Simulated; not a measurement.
Input:

Input:
```yaml
crystal:
  periodic: [false, false, false]
  atoms:
    - {symbol: Tl, position_ang: [-0.00000000, -0.00000000, -0.43926089]}
    - {symbol: Cl, position_ang: [0.00000000, 0.00000000, 2.09294892]}
basis:
  gaussian:
    orbitals: def2-TZVP
hamiltonian:
  xc: {name: PBE0}
relax: {f_tol: 0.003, max_steps: 100}
```

### Question
Predict the final energy.

### Answer
-632.65755 Eh (PBE0/def2-TZVP). The basis has 87 functions.
